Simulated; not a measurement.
Reactions of `CN=C[SiH2]S`.

Program: an electronic-structure code. Geometries: PBE0-D4/def2-TZVP. ΔE: electronic, gas phase. CCSD(T)/CBS is the MP2 limit (def2-TZVPP, def2-QZVPP) plus CCSD(T) − MP2 in def2-TZVPP, frozen cores. This one scheme is used for every species. Double bonds are as drawn, so ΔE can hold a change between cis and trans. DFT in def2-TZVPP. For Se outer-core shells are correlated without core-valence functions, which leaves a few kJ/mol of doubt a bond. Scalar relativity is left out up to krypton. Each species was taken in one conformer, which may not be the lowest. Close contacts that the SMILES don't draw, and that count in the energies: Cl···B 2.14 Å in `S[SiH2]BCCl`; S···Al 2.50 Å in `N[SiH2][AlH][SiH2]S`.

| reaction | HF/CBS(def2) (kcal/mol) | r2SCAN-D4 (kcal/mol) | B2PLYP (kcal/mol) |
| --- | --- | --- | --- |
| `C/N=C\[SiH2]S` + H₂S → `S[SiH2]S` + `C=NC` | -20.6 | -18.0 | -18.5 |
| `C/N=C\[SiH2]S` + `ClBCCl` → `S[SiH2]BCCl` + `C/N=C/Cl` | 34.6 | 27.4 | 29.6 |
| `C/N=C\[SiH2]S` + `[SiH3]S` → `[SiH3]S[SiH2]S` + `C=NC` | -20.2 | -20.0 | -19.6 |
| `C/N=C\[SiH2]S` + `C[SeH]` → `C/N=C\[Se]C` + `[SiH3]S` | 0.9 | -2.8 | -2.1 |
| `C/N=C\[SiH2]S` + `N[SiH2][AlH][SeH]` → `N[SiH2][AlH][SiH2]S` + `C/N=C/[SeH]` | 35.0 | 24.6 | 27.4 |
| `C/N=C\[SiH2]S` + `OC1(F)BC1` → `FC1([SiH2]S)BC1` + `C/N=C/O` | -15.8 | -17.0 | -16.5 |
| `C/N=C\[SiH2]S` + `CO[SiH3]` → `[SiH3]OC[SiH2]S` + `C=NC` | -2.7 | -0.9 | -1.7 |

Problem. Give the CCSD(T)/CBS values in the same order. (Estimate.)

Solution. The program gave: -18.1, 29.2, -20.5, -1.1, 28.1, -15.6, -1.6 kcal/mol.

Largest T1 diagnostic: 0.013, for `C/N=C/O`.

Wall times of runs on species here (3 to 13 atoms): PBE0-D4/def2-TZVPP single point (19 runs), 0.25 to 6 s each on 2 to 4 threads; CCSD(T)/def2-QZVPP single point, 8 s on 2 threads; PBE0-D4/def2-TZVP relaxation (19 runs), 0.6 to 81 s each on 2 to 4 threads; PBE0-D4/def2-TZVP vibrational analysis (12 runs), 2.9 s to 4.9 min each on 2 to 4 threads. They ran on various AMD EPYC, Arm Neoverse and Intel Xeon processors (where recorded). Some hosts were shared, and the program was a development build.
